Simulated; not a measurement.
The numbers below are computed, except where a source is named.
All-electron atom: Lv3+ in [Rn] 5f14 6d10 7s2 7p1 (not the ground configuration).

Level of theory: scalar-relativistic Kohn-Sham, LDA (Slater exchange, Perdew-Wang correlation), spin-polarised, spherical densities, finite nucleus; open shells are filled with parallel spins first (spin-orbit coupling, left out, can overturn this in heavy ions); Fermi nuclear charge, rms radius 6.12 fm (estimated from 0.836 A^(1/3) + 0.57 fm) (a radial shooting solver on a logarithmic mesh with Libxc functionals).

Energy parts (Ry):
total: -103237.5740
kinetic: 141281.0075
electron-nucleus: -279090.5889
Hartree: 35983.7808
exchange-correlation: -1411.7734

Orbitals (lengths in bohr, moments of r in powers of bohr; <r^-3> diverges for s and p1/2):
| orbital | occ. | eigenvalue (Ry) | <r> | <r^-3> | <1/r> |
|---|---|---|---|---|---|
| 1s up | 1 | -15572.11 | 0.009139 | - | 206.1 |
| 1s down | 1 | -15572.11 | 0.009139 | - | 206.1 |
| 2s up | 1 | -3230.843 | 0.03844 | - | 48.62 |
| 2s down | 1 | -3230.843 | 0.03844 | - | 48.62 |
| 2p up | 3 | -2362.044 | 0.03967 | 138200 | 32.96 |
| 2p down | 3 | -2362.043 | 0.03967 | 138200 | 32.96 |
| 3s up | 1 | -875.6012 | 0.1009 | - | 17.11 |
| 3s down | 1 | -875.6006 | 0.1009 | - | 17.11 |
| 3p up | 3 | -645.0639 | 0.1118 | 36960 | 12.92 |
| 3p down | 3 | -645.0633 | 0.1118 | 36960 | 12.92 |
| 3d up | 5 | -515.4515 | 0.1037 | 3062 | 11.53 |
| 3d down | 5 | -515.4509 | 0.1037 | 3062 | 11.53 |
| 4s up | 1 | -256.6419 | 0.2151 | - | 7.453 |
| 4s down | 1 | -256.6411 | 0.2151 | - | 7.453 |
| 4p up | 3 | -182.1725 | 0.2448 | 10900 | 5.900 |
| 4p down | 3 | -182.1716 | 0.2448 | 10900 | 5.900 |
| 4d up | 5 | -132.9827 | 0.2531 | 855.6 | 5.253 |
| 4d down | 5 | -132.9818 | 0.2531 | 855.6 | 5.253 |
| 4f up | 7 | -88.68557 | 0.2393 | 200.9 | 4.881 |
| 4f down | 7 | -88.68474 | 0.2393 | 200.9 | 4.881 |
| 5s up | 1 | -71.00563 | 0.4214 | - | 3.551 |
| 5s down | 1 | -71.00420 | 0.4214 | - | 3.551 |
| 5p up | 3 | -45.89808 | 0.4927 | 3218 | 2.847 |
| 5p down | 3 | -45.89659 | 0.4927 | 3218 | 2.847 |
| 5d up | 5 | -27.70469 | 0.5531 | 225.8 | 2.437 |
| 5d down | 5 | -27.70286 | 0.5530 | 225.9 | 2.437 |
| 5f up | 7 | -11.25437 | 0.6400 | 40.69 | 2.021 |
| 5f down | 7 | -11.25200 | 0.6399 | 40.69 | 2.021 |
| 6s up | 1 | -16.06646 | 0.8406 | - | 1.651 |
| 6s down | 1 | -16.06285 | 0.8406 | - | 1.651 |
| 6p up | 3 | -8.94705 | 1.049 | 714.6 | 1.266 |
| 6p down | 3 | -8.94259 | 1.048 | 715.0 | 1.267 |
| 6d up | 5 | -3.92454 | 1.389 | 34.28 | 0.9311 |
| 6d down | 5 | -3.91084 | 1.384 | 34.53 | 0.9342 |
| 7s up | 1 | -3.50629 | 1.887 | - | 0.6830 |
| 7s down | 1 | -3.46986 | 1.877 | - | 0.6872 |
| 7p up | 1 | -2.10174 | 2.540 | 102.2 | 0.4931 |
| 7p down | 0 | -2.04635 | 2.539 | 103.4 | 0.4945 |

The highest occupied level is 7p up at -28.596 eV. The electron density at the nucleus is 5.886e+07 e/bohr^3 (large components only). Summed over all electrons, <r^2> = 60.29 bohr^2, which gives a Langevin (diamagnetic) susceptibility term of -47.8 x 10^-6 cm^3/mol. The density falls to 0.001 e/bohr^3 at r = 3.77 bohr. The spin density at the nucleus is -74.46 e/bohr^3 (1s -2.74, 2s 1.11, 3s 0.57, 4s 0.01, 5s 0.09, 6s -0.97, 7s -72.53). Spin moment in Bohr magnetons: 1.

Cost: the calculation behind this took 0.41 s of wall time on one thread (processor not recorded).
